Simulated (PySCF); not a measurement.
Predicted microwave data (PBE0/pcSseg-1 in PySCF (dipole) on a GFN2-xTB geometry, gas phase) for one isomer of CH12N2Si4:

| Item | Value |
| --- | --- |
| Rotational constants | A = 2020, B = 823.0, C = 661.7 MHz |
| Dipole components | \|μa\| = 0.16 D, \|μb\| = 0.17 D, \|μc\| = 0.17 D |
| Inertial defect | -100.62 u·Å² |
| κ | -0.76 |

Problem. Which structure is it? (One computed conformer of each.)
A. `[SiH3:1][NH:2][Si@@H:3]1[CH2:4][SiH2:5][N:6]1[SiH3:7]` with Si1–N2–Si3–C4 169°
B. `[CH3:1][Si@@:2]1([NH2:3])[SiH2:4][SiH2:5][Si@@H:6]1[NH2:7]` with C1–Si2–N3–H 45° and -177°, Si5–Si6–N7–H 65° and -160°, C1–Si2–Si4–Si5 115°, Si2–Si4–Si5–Si6 5°, Si4–Si5–Si6–N7 102°, C1–Si2–Si6–Si5 -110°
C. `[SiH3:1][N:2]([SiH3:3])[Si@H:4]1[CH2:5][SiH2:6][NH:7]1` with Si1–N2–Si4–C5 -114°
D. `[SiH3:1][N:2]([SiH3:3])[Si@H:4]1[NH:5][CH2:6][SiH2:7]1` with Si1–N2–Si4–N5 152°
E. `C[Si@@H]1N[SiH2][SiH2]N1[SiH3]`

Solution. C. It is [SiH3]N([SiH3])[Si@H]1C[SiH2]N1, an asymmetric top, point group C1. The candidates at the same level (rigid rotor, commonest isotopes):

```csv
SMILES,A (MHz),B (MHz),C (MHz),μa (D),μb (D),μc (D),Δ (u·Å²),point group,rotor
C[Si@@H]1N[SiH2][SiH2]N1[SiH3],1631,1086,706.8,0.47,0.82,0.36,-60.25,C1,asymmetric top
[SiH3]N([SiH3])[Si@H]1C[SiH2]N1,2020,823.0,661.7,0.16,0.17,0.17,-100.62,C1,asymmetric top
[SiH3]N([SiH3])[Si@H]1NC[SiH2]1,2020,770.9,672.6,0.41,0.36,0.45,-154.50,C1,asymmetric top
C[Si@@]1(N)[SiH2][SiH2][Si@@H]1N,1345,1047,760.7,1.23,1.62,0.72,-194.27,C1,asymmetric top
[SiH3]N[Si@@H]1C[SiH2]N1[SiH3],1674,894.0,635.1,0.05,1.07,0.80,-71.41,C1,asymmetric top
```

`[SiH3]N[Si@@H]1C[SiH2]N1[SiH3]` has A 17 % too low; `C[Si@@H]1N[SiH2][SiH2]N1[SiH3]` has B 32 % too high; `[SiH3]N([SiH3])[Si@H]1NC[SiH2]1` has B 6 % too low; `C[Si@@]1(N)[SiH2][SiH2][Si@@H]1N` has A 33 % too low. No structure here is proved a minimum.

Time and hardware: 5 timed runs behind this (PBE0/pcSseg-1 NMR shielding; inputs of 19 atoms) took 38 s to 1.9 min of wall time each (median 68 s), on one thread of various Arm Neoverse and Intel Xeon processors. The hosts were shared, so the times are rough.
